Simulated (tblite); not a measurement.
All values are computed: GFN2-xTB (tblite) harmonic vibrations without scaling, gas phase. Against measured fundamentals such values can be off by several per cent, at times by over 20. Modes of hydrogen on phosphorus and silicon can be 10 to 20 % off. One conformer each. Thermal functions are those of the rigid rotor and harmonic oscillator, without mixing of conformers.

Question: Order these by their ideal-gas entropy at 500 K and 1 bar, highest first (J/(mol K)).
A. `CCP1CCC(OC)=C1[SiH3]`
B. `C[C@@H]1C[P@]1(=O)P`
C. `[SiH3]C[C@H]1CC[SiH2]O1`
D. `CN=P1(C)CCCC1`
E. `O=CO[SiH]1[SiH2][SiH2][SiH2]1`

Answer: A (632.1), E (556.0), D (525.8), C (499.5), B (457.5).

```
                       SMILES  atoms  mass (u)  symmetry number  modes under 300 cm⁻¹  ZPE (kJ/mol)  S translation (J/(mol K))  S rotation  S vibration      S     Cp
         CCP1CCC(OC)=C1[SiH3]     25    174.06                1                    12         519.0                      183.9       135.7        312.5  632.1  318.1
O=CO[SiH]1[SiH2][SiH2][SiH2]1     15    163.96                1                     7         208.6                      183.2       130.3        242.4  556.0  243.0
                CN=P1(C)CCCC1     22    131.09                1                     9         496.7                      180.4       127.0        218.4  525.8  257.7
      [SiH3]C[C@H]1CC[SiH2]O1     19    132.04                1                     5         381.8                      180.5       127.2        191.8  499.5  243.5
          C[C@@H]1C[P@]1(=O)P     14    122.01                1                     7         269.1                      179.5       123.7        154.3  457.5  184.7
```

Entropies and Cp are for 500 K and 1 bar.

Cost: 4 of the runs behind this (GFN2-xTB harmonic vibrations; inputs of 14 to 25 atoms) took 0.33 to 1.6 s of wall time each, on one thread of various Arm Neoverse processors. The hosts were shared with other jobs.
